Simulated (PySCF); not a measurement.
Fill in the blanks.

Species: C6H8F4.
SMILES with atom numbers: `[CH3:1]/[C:2](=[CH:3]/[CH2:4][C:5]([F:6])([F:7])[F:8])[CH2:9][F:10]` (hydrogens: H11, H12, H13 on C1; H14 on C3; H15, H16 on C4; H17, H18 on C9)

Geometry (GFN2-xTB, Å), atoms numbered from 1 in this order:
```xyz
18
C6H8F4 angstrom
C      2.137   -1.084    0.363
C      1.013   -0.172   -0.017
C     -0.204   -0.629   -0.289
C     -1.399    0.196   -0.664
C     -2.513   -0.022    0.342
F     -3.620    0.669    0.026
F     -2.165    0.365    1.580
F     -2.884   -1.308    0.438
C      1.375    1.292   -0.071
F      0.997    1.872   -1.263
H      1.795   -2.112    0.438
H      2.554   -0.780    1.322
H      2.933   -1.031   -0.379
H     -0.393   -1.692   -0.236
H     -1.181    1.262   -0.691
H     -1.781   -0.108   -1.642
H      0.873    1.857    0.724
H      2.457    1.430    0.008
```

```json
{"property": "point group of the GFN2-xTB geometry", "level": "GFN2-xTB", "value": "C1"}
{"property": "rotational constants A, B, C of the GFN2-xTB geometry", "level": "GFN2-xTB", "value": "2.142, 0.717, 0.619 GHz"}
{"property": "dipole moment", "level": "PBE0/pcSseg-1", "value": "?"}
{"property": "HOMO energy", "level": "PBE0/pcSseg-1", "value": "?"}
{"property": "LUMO energy", "level": "PBE0/pcSseg-1", "value": "?"}
{"property": "13C chemical shifts (computed TMS as zero) by class", "level": "GIAO PBE0/pcSseg-1", "value": "?"}
{"property": "1H chemical shifts (computed TMS as zero) by class", "level": "GIAO PBE0/pcSseg-1", "value": "?"}
{"property": "isotropic shieldings of nuclei other than C and H, by class", "level": "GIAO PBE0/pcSseg-1", "value": "?"}
```

Gas-phase values; electronic properties from PySCF, density fitting. One conformer (not necessarily the lowest) at the GFN2-xTB geometry, without solvent or vibrations. NMR classes are plain means over equivalent atoms (diastereotopic ones count apart unless rotation or inversion swaps them), as if these changed places fast; in this geometry the members of some classes differ.

**Question.** What are the 1H chemical shifts (computed TMS as zero) by class?

**Answer.** 5.99 (H14), 5.21 (H17/H18), 3.13 (H15/H16), 1.95 (H11/H12/H13) ppm.

**Question.** The 13C chemical shifts (computed TMS as zero) by class?

**Answer.** 146.8 (C2), 135.3 (C5), 129.9 (C3), 85.4 (C9), 39.0 (C4), 26.7 (C1) ppm.

**Question.** The dipole moment?

**Answer.** 2.67 D.

**Question.** Give the LUMO energy.

**Answer.** -0.31 eV.

**Question.** Give the isotropic shieldings of nuclei other than C and H, by class.

**Answer.** 254 (F6/F7/F8), 414 (F10) ppm.

**Question.** Give the HOMO energy.

**Answer.** -7.61 eV.

A dipole of 2.67 D is allowed in C1, and pure rotational transitions are dipole-allowed. With B = h/(8π²I), that is 505.379 GHz u Å² over I, the principal moments of inertia are 235.9, 704.6 and 816.5 u Å² (most abundant isotopes). The dipole matches unit charges of opposite sign 0.56 Å apart (1 e·Å = 4.8032 D). The rotational constants make it an asymmetric top with κ = (2B − A − C)/(A − C) = -0.87, nearer the prolate limit (−1).

For the NMR shielding job (PBE0/pcSseg-1), on one thread, Arm Neoverse V2 (shared host), this took 33 s wall.
